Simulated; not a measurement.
Someone proposes this structure and relaxes it. BH3(HNMe2) (intended: bonds 3 B–H, 1 B–N, 6 C–H, 2 C–N, 1 H–N), every atom displaced at random, sigma 0.20 A.

```xyz
14

B      1.3415     0.1332     0.4511
H      2.2029    -0.6547     1.2025
H      1.7086     0.5967    -0.3087
H      0.9307     0.7402     2.0052
C      0.3135    -1.2856    -1.0680
N     -0.3304    -0.1499     0.1346
C     -0.9085     0.7408     0.0215
H     -1.2440    -1.3655    -1.2722
H      0.1609    -0.6040    -1.4194
H      0.5390    -1.7080    -0.4250
H     -1.0456    -0.7171     1.4389
H     -2.0058     0.5602    -0.4065
H     -0.6766     1.9852    -1.0164
H     -0.9860     1.7285     0.6624
```
Charge 0, spin multiplicity 1.

Method: PBE/def2-TZVP, restricted as run.

After 10 energy evaluations the energy has fallen by 528.3 kcal/mol and the intended bonds are there. Against the start: Newly counted as bonds: B1–H2 (1.39 → 1.22 Å), B1–H4 (1.72 → 1.22 Å), C5–N6 (1.78 → 1.48 Å), C5–H8 (1.57 → 1.10 Å), N6–H11 (1.59 → 1.03 Å), C7–H13 (1.64 → 1.10 Å). The end point (Cs): minimum.

Final geometry:
```xyz
14

B      1.2798     0.2584     0.7944
H      1.8529    -0.7774     1.0877
H      1.7939     0.8408    -0.1473
H      1.0821     0.9828     1.7555
C     -0.1230    -1.1390    -0.8696
N     -0.2025    -0.1910     0.2682
C     -1.0518     0.9790    -0.0624
H     -1.1255    -1.4561    -1.1944
H      0.3950    -0.6342    -1.6941
H      0.4716    -2.0059    -0.5618
H     -0.6398    -0.6828     1.0552
H     -2.0540     0.6638    -0.3899
H     -0.5560     1.5404    -0.8636
H     -1.1225     1.6211     0.8222
```

Bonds are judged by distance (1.2 times the sum of covalent radii, 1.32 for bridging hydrogen, 1.5 where pieces are held stiffly; atoms across a flat four-ring of two O, N, S or halogen bridges, and doubly bridged s-block atoms, are not joined).
